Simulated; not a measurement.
Saddle point of CH4AlCl5Sn, singlet (CH₃AlCl₂ ([CH3][Al]([Cl])[Cl]) + SnHCl₃ ([Cl][SnH]([Cl])[Cl]) → CH₃Cl₃Sn ([CH3][Sn]([Cl])([Cl])[Cl]) + AlHCl₂ ([Cl][AlH][Cl]); bonds formed: Al1–H6, C2–Sn5; bonds broken: Al1–C2, Sn5–H6), PBE0-D4/def2-TZVP structure:

```xyz
12
angstrom
Al -0.2049 -1.4182 0.5672
C -1.2458 0.1570 -0.2490
Cl -0.2341 -2.9939 -0.7993
Cl -0.6353 -1.6266 2.5950
Sn 1.1218 0.9036 -0.2624
H 1.3983 -0.8016 0.5191
Cl 0.3256 2.3572 -1.8876
Cl 1.2131 2.0877 1.7008
Cl 3.1962 0.5123 -1.2171
H -2.0488 -0.4751 0.1861
H -1.4154 0.1583 -1.3238
H -1.4706 1.1395 0.1708
```

Energies are electronic, without zero-point energy. Barriers and step energies count from the start structure reached by relaxing down the imaginary mode; all methods use the PBE0-D4 structures, on which another method's saddle can fall below an end. Basis: def2-TZVPP, with def2-QZVPP for the basis limit; cores frozen in the correlated methods. Filled d shells of the heavier atoms are correlated. Core potentials replace the inner electrons of the atoms past krypton. The def2 sets are not built for correlating such inner shells, so the correlated values are less sure here. B3LYP uses VWN-RPA correlation. Extrapolation: Hartree–Fock as exp(−7.88 √X), correlation as X^−2.97.

| method | barrier (eV) | step energy (eV) |
| --- | --- | --- |
| SPW92 | 0.525 | 0.183 |
| PBE-D4 | 0.712 | 0.130 |
| BLYP-D4 | 0.879 | 0.091 |
| r2SCAN-D4 | 0.676 | 0.122 |
| B97M-V | 0.738 | 0.110 |
| PBE0-D4 | 0.741 | 0.119 |
| B3LYP-D4 | 0.899 | 0.090 |
| r2SCAN0-D4 | 0.731 | 0.113 |
| BHLYP-D4 | 0.931 | 0.081 |
| CAM-B3LYP-D4 | 0.940 | 0.091 |
| wB97X-V | 0.848 | 0.067 |
| wB97M-V | ? | 0.093 |
| B2PLYP | ? | 0.060 |
| PBE-QIDH | 0.749 | 0.079 |
| RPA on PBE | 0.767 | 0.013 |
| HF | 1.284 | 0.017 |
| MP2 | ? | 0.018 |
| CCSD | 0.879 | 0.048 |
| CCSD(T) | 0.791 | 0.051 |

Q: Fill in the withheld barriers. (To be estimated.)

A: The calculation gives: B2PLYP 0.918; wB97M-V 0.845; MP2 0.754 eV. Each is the energy of the saddle less that of the start structure, by the same method.

For comparison, the barrier by CCSD(T) at an estimated basis limit (MP2 extrapolated from triple and quadruple zeta, plus CCSD(T) − MP2 in triple zeta) is 0.725 eV.

The T1 diagnostic stays at or below 0.012.

Ligand swaps between two centres remove the fluorinated layer in thermal atomic layer etching, and scramble precursors in the gas phase.

Labels in which every atom is bracketed show which atoms are joined, not bond orders.

For scale, one of the runs: CCSD(T)/def2-TZVPP, 389 basis functions, launched by `dft run in.yaml --threads 4 --pin off --events-out ev --progress --plain --max-ram 66560MiB --backend cuda --devices 0, --max-vram 37GiB`. Time: 29 s of wall clock on 4 CPU threads of an AMD EPYC 7R13 and a share of one NVIDIA H100; the host was shared. Peak host memory: 1.6 GiB.
